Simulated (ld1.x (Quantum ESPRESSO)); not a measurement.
# PBEsol TM dataset for americium (Am), scalar-relativistic all-electron reference.

```
Element                 : Am (Z = 95)
Generator               : ld1.x (Quantum ESPRESSO) 7.5
Type                    : norm-conserving Troullier–Martins (Kleinman–Bylander form)
Functional              : PBEsol
Relativity              : scalar-relativistic
Frozen core             : [Xe] 4f14 5d10 6s2
Valence charge          : 15
Reference configuration : 5f7 6p6 6d0 7s1 7p0 (charge +1)
Partial waves           : 6p (bound): rc 2.80 bohr; 6d (bound, empty): rc 4.20 bohr; 5f (bound): rc 1.15 bohr; 7s (bound): rc 2.95 bohr
Local potential         : the s channel
Core correction         : Bessel-smoothed model core inside 0.55 bohr
```

Poles of the logarithmic derivatives, all-electron (AE) and pseudo (PS). s: poles at -0.3, 2.5 (AE) and -0.3, 1.8, 4.0 (PS) Ry. p: poles at 0.5, 3.6 (AE) and 0.7, 4.5 (PS) Ry. d: poles at -0.3, 1.8 (AE) and -0.3, 2.0 (PS) Ry. f: poles at 1.2, 3.8 (AE) and 1.5 (PS) Ry. Test radius 4.55 bohr.

* Cutoffs needed: 160 Ry and 180 Ry (the cutoffs (Ry, on a coarse ladder) from which the occupation-weighted sum of valence levels, in a spherical-Bessel basis at the reference potential, stays within 10 and 1 mRy of its value at 400 Ry)
* Ghost test: no extra level below or beside the all-electron valence levels (p, d, f, s tested) (spherical-Bessel basis up to 400 Ry, 20 bohr box)
* Configuration tests: 1 of 7 tests not solved or not reliable

Timing: the calculation behind this took 3.2 s (wall time) on one thread (processor not recorded).
